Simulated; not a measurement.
A series of C-H bond dissociation energy values:

A. CC(F)F [1,1-difluoroethane] -> [CH2]C(F)F + H atom
B. CCC(C)CC -> CC[C](C)CC + H atom
C. C[Si](Cl)(Cl)Cl -> [CH2][Si](Cl)(Cl)Cl + H atom
D. BC (CH5B) [methylborane] -> B[CH2] + H atom
E. COBOC [dimethoxyborane] -> [CH2]OBOC + H atom

Quantity: bond dissociation energy (electronic energy difference), kcal/mol. Each molecule is optimised on its own at B3LYP-D3(BJ)/def2-TZVP, one conformer each, not searched for the lowest. Valence correlation only, unless marked. UHF or UKS for open shells. No spin-orbit coupling. No relativistic terms. CBS marks a two-point X^-3 extrapolation of the correlation energy; Hartree-Fock from the larger set. [CCSD(T)-MP2]/basis is that difference in the basis named.

```tsv
	PBE0/6-31G*	PBE0-D4/def2-TZVP (unnamed code + dftd4)	wB97M-V/def2-TZVPD	RI-MP2/CBS(cc-pV(T+d)Z,cc-pV(Q+d)Z)+[CCSD(T)-MP2]/cc-pV(T+d)Z
A	110.1	108.8	112.3	113.4
B	99.5	98.7	103.4	105.2
C	107.2	106.5	109.8	110.4
D	98.0	97.5	100.2	101.5
E	102.2	100.8	104.3	106.2
```
